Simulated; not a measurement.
## Halogen abstraction

Start structure (CCl4F3Si, doublet), relaxed at PBE0-D4/def2-TZVP:

Cl1  (-0.085, 0.022, -0.569)
Si2  (-0.406, 0.054, -2.566)
Cl3  (-0.203, -1.814, -3.309)
Cl4  (-2.276, 0.728, -2.934)
Cl5  (0.939, 1.281, -3.443)
C6  (0.463, -0.060, 2.914)
F7  (1.405, -0.945, 3.141)
F8  (-0.670, -0.409, 3.478)
F9  (0.834, 1.143, 3.288)
(Å)

The step: SiCl₄ ([Cl][Si]([Cl])([Cl])[Cl]) + CF₃ ([F][C]([F])[F]) → CClF₃ ([F][C]([F])([F])[Cl]) + SiCl₃ ([Cl][Si]([Cl])[Cl]); bonds formed: Cl1–C6; bonds broken: Cl1–Si2. Computed with an electronic-structure code (basis: def2-TZVPP and def2-QZVPP); correlated methods freeze the cores; orbitals are unrestricted. Extrapolation: Hartree–Fock as exp(−7.88 √X), correlation as X^−2.97. Energies below are by CCSD(T) at an estimated basis limit (MP2 extrapolated from triple and quadruple zeta, plus CCSD(T) − MP2 in triple zeta).

**Question.** What are the electronic barrier and the energy of the step, from the start structure to the end structure? (Judge from chemistry; the value comes from the calculation.)

**Answer.** The calculation gives: Barrier 130.3 kJ/mol; step energy 96.8 kJ/mol (uphill); reverse barrier, their difference, 33.5 kJ/mol. Barrier and step energy count from the start structure, the reverse barrier from the end structure.

The saddle point: One imaginary mode of 278i cm⁻¹.
| pair | start (Å) | saddle (Å) | end (Å) |
| --- | --- | --- | --- |
| Cl1–C6 | 3.53 | 1.93 | 1.76 |
| Cl1–Si2 | 2.02 | 2.48 | 3.61 |

Zero-point energy (harmonic, PBE0-D4): ZPE is 52.0 kJ/mol at the start and 51.9 kJ/mol at the saddle, so the barrier goes from 130.3 to 130.3 kJ/mol.

No T1 diagnostic of these runs exceeds 0.015. ⟨S²⟩ of the unrestricted Hartree–Fock references: 0.75 to 0.82 (a pure state has 0.75). The unrestricted reference is spin-contaminated, which hurts MP2 most.

Radical steps of this kind take place in plasma deposition and etching.

Labels in which every atom is bracketed show which atoms are joined, not bond orders.

For scale, one of the runs: CCSD(T)/def2-TZVPP, 334 basis functions, launched by `dft run in.yaml --threads 4 --pin off --events-out ev --progress --plain --max-ram 66560MiB --backend cuda --devices 0, --max-vram 37GiB`. Hardware: 4 CPU threads of an AMD EPYC 7R13 and a share of one NVIDIA H100, shared host. Wall time 74 s; peak host memory 0.92 GiB.
